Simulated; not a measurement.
Values are calculated unless marked as measured or tabulated.
The einsteinium ion Es70+, 29 electrons, occupied as [Ar] 3d10 4s1 (the NIST ground configuration).

Code: a radial shooting solver on a logarithmic mesh with Libxc functionals. Model: scalar-relativistic Kohn-Sham, PBEsol, spin-polarised, spherical densities, finite nucleus; open shells are filled with parallel spins first (spin-orbit coupling, left out, can overturn this in heavy ions); Fermi nuclear charge, rms radius 5.85 fm (estimated from 0.836 A^(1/3) + 0.57 fm).

Energy parts (eV):
| part | energy |
|---|---|
| total | -793892.54 |
| kinetic | 988032.88 |
| electron-nucleus | -1884718.63 |
| Hartree | 112212.24 |
| exchange-correlation | -9419.03 |

Orbitals (lengths in bohr, moments of r in powers of bohr; r(90%) holds 90 % of the orbital's charge):
| orbital | occ. | eigenvalue (eV) | <1/r> | <r> | r(90%) | <r^2> |
|---|---|---|---|---|---|---|
| 1s up | 1 | -143729.2 | 140.8 | 0.01220 | 0.0228 | 0.0002114 |
| 1s down | 1 | -143726.8 | 140.8 | 0.01220 | 0.0228 | 0.0002114 |
| 2s up | 1 | -31426.52 | 33.33 | 0.05105 | 0.0800 | 0.003112 |
| 2s down | 1 | -31425.09 | 33.33 | 0.05105 | 0.0800 | 0.003112 |
| 2p up | 3 | -26291.57 | 26.63 | 0.04857 | 0.0796 | 0.002897 |
| 2p down | 3 | -26290.23 | 26.62 | 0.04857 | 0.0796 | 0.002897 |
| 3s up | 1 | -11340.95 | 12.44 | 0.1298 | 0.190 | 0.01930 |
| 3s down | 1 | -11338.68 | 12.44 | 0.1298 | 0.190 | 0.01929 |
| 3p up | 3 | -9916.417 | 10.59 | 0.1346 | 0.201 | 0.02101 |
| 3p down | 3 | -9913.858 | 10.59 | 0.1346 | 0.201 | 0.02099 |
| 3d up | 5 | -8873.382 | 9.733 | 0.1221 | 0.187 | 0.01731 |
| 3d down | 5 | -8871.152 | 9.736 | 0.1221 | 0.187 | 0.01729 |
| 4s up | 1 | -5680.079 | 6.144 | 0.2545 | 0.360 | 0.07298 |
| 4s down | 0 | -5668.002 | 6.147 | 0.2544 | 0.360 | 0.07292 |

The highest occupied level is 4s up at -5680.1 eV. The spin density at the nucleus is 73202 e/bohr^3 (1s 206, 2s 57, 3s -51, 4s 72990). Summed over all electrons, <r^2> = 0.4346 bohr^2, which gives a Langevin (diamagnetic) susceptibility term of -0.344 x 10^-6 cm^3/mol. The density falls to 0.001 e/bohr^3 at r = 0.61 bohr. The electron density at the nucleus is 1.249e+07 e/bohr^3 (large components only). Spin moment in Bohr magnetons: 1.

Time and hardware: the calculation behind this needed 0.14 s of wall time on one thread (processor not recorded).
